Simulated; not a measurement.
The numbers below are computed, except where a source is named.
All-electron atom: Tm IV in [Xe] 4f10 5f2 (not the ground configuration). Level of theory: Dirac Kohn-Sham, BLYP, spin-unpolarised, spherical densities, finite nucleus; open shells fill j = l - 1/2 first; Fermi nuclear charge, rms radius 5.2256 fm (a radial shooting solver on a logarithmic mesh with Libxc functionals).

Normalised radial functions P(r) = r R(r) (large component), r in bohr:

```
   r/bohr * 4f7/2, o 5d3/2, + 5d5/2 (the largest magnitude, 1.17, reaches the edge; | marks zero, & curves that meet)
 0.001572                             &
   0.0025                             &
 0.003976                             &
 0.006323                             &
 0.009977                             &
  0.01587                             &
  0.02524                             &o
  0.04014                             *&
  0.06332                             |* &
   0.1007                             |  *  &
   0.1602                             |    &  *
   0.2547                           & |                 *
   0.4019                    &        |                          *
   0.6392                          +o |                         *
    1.017                             |            +o *
    1.617                             |     *            &
    2.551                             |*         &
    4.057                             * &
    6.453                             &
    10.26                             &
```

4f7/2: eigenvalue -61.927 eV, 0 radial nodes, <r> = 0.688 bohr, 90 % of the charge inside 1.14 bohr. 5d3/2 (empty): eigenvalue -37.445 eV, 2 radial nodes at r = 0.229, 0.687 bohr, <r> = 1.75 bohr, 90 % of the charge inside 2.61 bohr. 5d5/2 (empty): eigenvalue -36.603 eV, 2 radial nodes at r = 0.234, 0.700 bohr, <r> = 1.79 bohr, 90 % of the charge inside 2.66 bohr.

Timing: the calculation behind this took 0.25 s of wall time on one thread (processor not recorded).
